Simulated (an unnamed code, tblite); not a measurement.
Removing and adding an electron: the cluster Si₄C₅. The state is a singlet with charge 0. Geometry: PBE0-D4/def2-SVP. The unnamed code, gas phase; energy differences of separate SCF runs; the oxidised species was run as a doublet alone; the reduced species was run as a doublet alone.

Cartesian coordinates in Å:
```
Si -1.567 1.813 1.125
Si -1.926 0.981 -1.365
Si 0.446 0.702 2.419
Si 1.832 -2.092 -1.307
C 1.360 -0.725 -0.177
C -0.873 -0.351 -0.738
C 0.907 0.303 0.712
C -0.464 0.525 0.330
C 0.284 -1.155 -0.998
```

The xTB rows come from tblite. HSE06 is defined as in plane-wave codes, on full-range PBE exchange. Correlated methods freeze 25 core orbitals. The rows differ in basis, and correlated rows in double-zeta sets carry the largest basis error. HOMO above LUMO, or a gap near zero within one spin, warns that the state may not be the lowest or that an electron is smeared out. The structure comes from a short search, and lower isomers may exist.

| level | −HOMO (eV) | vertical IE (eV) | −LUMO (eV) | vertical EA (eV) | HOMO–LUMO gap (eV) | IE − EA (eV) | remarks |
| --- | --- | --- | --- | --- | --- | --- | --- |
| GFN1-xTB | 8.19 | 10.15 | 7.48 | – | 0.71 | – | – |
| GFN2-xTB | 6.52 | 9.16 | 5.43 | 2.93 | 1.09 | 6.23 | – |
| PBE-D4/def2-TZVP | 4.91 | 7.12 | 4.24 | – | 0.67 | – | gap within one spin near zero (+1 doublet) |
| PBE-D4/def2-TZVPD | 4.93 | – | 4.25 | 2.27 | 0.67 | – | restricted SCF unstable in HF (singlet) |
| PBE0-D4/def2-TZVP | 5.70 | 7.20 | 3.50 | – | 2.20 | – | restricted SCF unstable in HF (singlet) |
| PBE0-D4/def2-TZVPD | 5.71 | – | 3.51 | 2.22 | 2.20 | – | restricted SCF unstable in HF (singlet) |
| HSE06-D4/def2-TZVP | 5.33 | 7.19 | 3.87 | – | 1.47 | – | restricted SCF unstable in HF (singlet) |
| CCSD/def2-SVP | – | 7.05 | – | – | – | – | large T1 (0.021) (singlet), restricted SCF unstable (singlet), spin-contaminated (⟨S²⟩ 0.97) (+1 doublet) |
| CCSD(T)/def2-SVP | – | 7.08 | – | – | – | – | large T1 (0.021) (singlet), restricted SCF unstable (singlet), spin-contaminated (⟨S²⟩ 0.97) (+1 doublet) |

Run but left out: HF/def2-SVP (singlet: restricted singlet, unstable towards broken spin symmetry); MP2/def2-SVP (charge +1 doublet: ⟨S²⟩ 0.97, where a pure state has 0.75).   Raw xTB energy differences between charge states are shifted by several eV; the methods need an empirical correction for them.

Timing (inputs of 9 atoms), wall time on Intel Xeon Platinum 8488C: PBE-D4/def2-TZVPD single point in the unnamed code (2 runs), 7 to 15 s each on 4 threads; PBE-D4/def2-TZVP single point in the unnamed code (2 runs), 3.3 to 19 s each on 4 threads; PBE0-D4/def2-TZVP single point in the unnamed code (2 runs), 6.5 to 26 s each on 4 threads; PBE0-D4/def2-TZVPD single point in the unnamed code (2 runs), 12 to 29 s each on 4 threads; CCSD(T)/def2-SVP single point in the unnamed code (2 runs), 21 to 56 s each on 4 threads. The hosts were shared with other jobs. The unnamed code was a development build.
